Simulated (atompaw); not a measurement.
**berkelium (Bk): one change to a PAW (atompaw) potential, before and after**

```
Element                 : Bk
Generator               : atompaw 4.2.0.5
Type                    : PAW
Functional              : PBE
Relativity              : scalar-relativistic
Frozen core             : [Xe] 4f14 5d10 6s2
Valence charge          : 17
Reference configuration : 5f8.5 6p6 6d0.5 7s2 7p0
Partial waves           : 7s (bound): rc 3.00 bohr; 7s channel at 0.7 Ry: rc 3.00 bohr; 6p (bound): rc 2.90 bohr; 7p (bound, empty): rc 3.00 bohr; 6d (bound): rc 3.00 bohr; 6d channel at 2.85 Ry: rc 3.00 bohr; 5f (bound): rc 0.40 bohr; 5f channel at -0.1 Ry: rc 0.40 bohr
Local potential         : bessel scheme, radius 2.10 bohr
Core correction         : smooth core density matched at 2.65 bohr
Augmentation charge     : sinc compensation charge, radius 2.75 bohr; PAW radius 3.00 bohr; waves and projectors: custom polynom vanderbiltortho
```

All-electron outer shells of the reference configuration (PBE, scalar-relativistic, ld1.x):

| shell | level (eV) | outermost node (bohr) | outermost maximum (bohr) |
| --- | --- | --- | --- |
| 5d | -123.88 | 0.39 | 0.71 |
| 6s | -56.32 | 0.70 | 1.21 |
| 6p | -25.20 | 0.80 | 1.46 |
| 5f | -5.59 | 0.39 | 0.89 |
| 7s | -4.32 | 1.58 | 3.24 |
| 6d | -1.43 | 0.96 | 2.31 |
| 7p | -1.03 | 2.05 | 4.89 |

Change: core [Xe] 4f14 5d10 5f8, valence charge 11; reference 6s2 6p6 6d1 7s1 7p0; waves now 6s (bound): rc 1.65 bohr; 7s (bound): rc 3.00 bohr; 6p (bound): rc 1.75 bohr; 7p (bound): rc 2.55 bohr; 6d (bound): rc 3.00 bohr; 6d channel at 1.3 Ry: rc 3.00 bohr; local potential bessel scheme, radius 1.95 bohr; core correction smooth core density matched at 3.00 bohr; augmentation sinc compensation charge, radius 2.90 bohr; PAW radius 3.00 bohr; waves and projectors: custom polynom vanderbiltortho.

Cutoffs: the cutoffs (Ry, on a coarse ladder) from which the occupation-weighted sum of valence levels, in a spherical-Bessel basis at the reference potential, stays within 10 and 1 mRy of its value at 400 Ry; they do not see the model core or the augmentation charge, which bear on the density cutoff.

**Question.** What does the change do?

**Answer.** The bound ghost in s disappears; the range in which the s phases agree narrows (upper end 4.2 → 0.0); the range in which the p phases agree widens (upper end 0.8 → at the end of the scan). Several settings change at once here, so the effects cannot be laid on one of them.

| quantity | base | changed |
| --- | --- | --- |
| cutoffs, loose and tight | not determined | 25 Ry, 45 Ry |
| bound ghosts | s | none |
| s: phases at 3.01 bohr within 0.05 rad from the reference energy up to (Ry; the scan ends near 5) | 4.2 | 0.0 |
| p: phases at 3.01 bohr within 0.05 rad from the reference energy up to (Ry; the scan ends near 5) | 0.8 | to the end of the scan |
| d: phases at 3.01 bohr within 0.05 rad from the reference energy up to (Ry; the scan ends near 5) | to the end of the scan | to the end of the scan |
| lowest overlap eigenvalue by channel | s 0.18, p 0.90, d 0.90, f 1.00 | s 0.44, p 0.04, d 0.91 |

 A true bound ghost makes a file unfit for plane-wave use even where its test errors are small: the radial tests pick states by their node count and pass the ghost by. The cutoffs see the waves, projectors and local potential, not the compensation charge or the core.

Cost: of two timed runs behind this, the shorter took 11 s of wall time and the longer 15 s, on one thread (processor not recorded).
